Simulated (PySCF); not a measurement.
A species of formula C6H8F4 has this rotational fingerprint, computed with PBE0-D3(BJ)/def2-SVP geometry optimisation, gas phase in PySCF 2.14.0:

```
Rotational constants : A = 2069, B = 991.5, C = 798.6 MHz
Dipole components    : |μa| = 0.27 D, |μb| = 1.48 D, |μc| = 1.18 D
Inertial defect      : -121.21 u·Å²
κ                    : -0.70
```

Problem. Which candidate fits, each taken in the one conformer that was computed?
A. `[CH3:1]/[C:2](=[CH:3]\[CH2:4][F:5])[CH2:6][C:7]([F:8])([F:9])[F:10]` with C2–C3–C4–F5 137°, C1–C2–C6–C7 73°
B. `[F:1][CH2:2]/[CH:3]=[CH:4]\[CH2:5][CH2:6][C:7]([F:8])([F:9])[F:10]` with F1–C2–C3–C4 -143°, C3–C4–C5–C6 -107°, C4–C5–C6–C7 66°
C. `[F:1][CH2:2][C@@H:3]1[CH2:4][CH2:5][C@@H:6]1[C:7]([F:8])([F:9])[F:10]` with F1–C2–C3–C4 -67°, C2–C3–C4–C5 -141°, C3–C4–C5–C6 16°, C4–C5–C6–C7 102°, C2–C3–C6–C5 140°
D. `[F:1][CH:2]([F:3])[C@H:4]1[C@H:5]([F:6])[CH2:7][CH2:8][C@@H:9]1[F:10]` with F1–C2–C4–C5 179°, C2–C4–C5–F6 -100°, C4–C5–C7–C8 -35°, C5–C7–C8–C9 44°, C7–C8–C9–F10 81°
E. `[CH3:1]/[CH:2]=[C:3](/[CH2:4][F:5])[CH2:6][C:7]([F:8])([F:9])[F:10]` with C2–C3–C4–F5 128°, C2–C3–C6–C7 90°
F. `[CH3:1][C@:2]1([F:3])[CH2:4][C@@H:5]([C:6]([F:7])([F:8])[F:9])[CH2:10]1` with C1–C2–C4–C5 -99°, C2–C4–C5–C6 -139°, C4–C5–C10–C2 18°, C1–C2–C10–C5 99°

Solution. C. It is FC[C@@H]1CC[C@@H]1C(F)(F)F, an asymmetric top, point group C1. The candidates at the same level (rigid rotor, commonest isotopes):

```tsv
SMILES	A (MHz)	B (MHz)	C (MHz)	μa (D)	μb (D)	μc (D)	Δ (u·Å²)	point group	rotor
C/C(=C\CF)CC(F)(F)F	2751	585.0	542.7	0.12	1.21	0.30	-116.25	C1	near-prolate asymmetric top
FC/C=C\CCC(F)(F)F	2283	717.3	642.9	1.55	2.31	0.52	-139.80	C1	near-prolate asymmetric top
FC(F)[C@H]1[C@H](F)CC[C@@H]1F	1567	1123	894.3	0.49	0.59	1.41	-207.38	C1	asymmetric top
FC[C@@H]1CC[C@@H]1C(F)(F)F	2069	991.5	798.6	0.27	1.48	1.18	-121.21	C1	asymmetric top
C/C=C(/CF)CC(F)(F)F	1489	1056	726.9	1.21	1.96	0.10	-122.64	C1	asymmetric top
C[C@]1(F)C[C@@H](C(F)(F)F)C1	2750	748.8	734.5	1.31	1.99	0.00	-170.68	Cs	near-prolate asymmetric top
```

`C[C@]1(F)C[C@@H](C(F)(F)F)C1` has A 33 % too high; `FC/C=C\CCC(F)(F)F` has B 28 % too low; `FC(F)[C@H]1[C@H](F)CC[C@@H]1F` has A 24 % too low; `C/C=C(/CF)CC(F)(F)F` has A 28 % too low; `C/C(=C\CF)CC(F)(F)F` has B 41 % too low. No structure here is proved a minimum.

Time and hardware: 6 timed runs behind this (PBE0-D3(BJ)/def2-SVP geometry optimisation; inputs of 18 atoms) took 1.7 to 5.6 min of wall time each (median 3.7 min), on one thread of Arm Neoverse N1 or Intel Xeon 6975P-C. The hosts were shared with other jobs, which can slow a run.
